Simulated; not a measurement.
Molecule: CN, charge 0, multiplicity 2. 
Structure (B3LYP-D3(BJ)/def2-TZVP minimum search):
SMILES: [C][N]
```xyz
2

C      0.0000     0.0000    -0.6258
N      0.0000     0.0000     0.5364
```
Charge 0, spin multiplicity 2.

Basis-set convergence of Hartree-Fock and CCSD(T) correlation energies (hartree) with the program. Valence correlation only, unless marked. Open shells are spin-unrestricted. No spin-orbit coupling. No relativistic terms.

The UHF reference is spin-contaminated (<S^2> 0.37 over the pure value in the largest basis). The T1 diagnostic of CCSD in the largest basis is 0.086, which is high, so the coupled-cluster rows are less sure than usual. The program attaches cautions to coupled-cluster runs of this state: large orbital response.

| basis | functions | E(HF) | E(corr, CCSD(T)) |
|---|---|---|---|
| aug-cc-pVDZ | 46 | -92.21713 | -0.28425 |
| aug-cc-pVTZ | 92 | -92.23620 | -0.33443 |
| aug-cc-pVQZ | 160 | -92.24184 | -0.34990 |

Extrapolating the two largest sets (X = 3 and 4) as X^-3: E(corr) = (64·(-0.34990) - 27·(-0.33443))/37 = -0.3612 Eh, an estimate of the basis-set limit. The largest set recovers 96.9 % of it, the smallest 78.7 %.
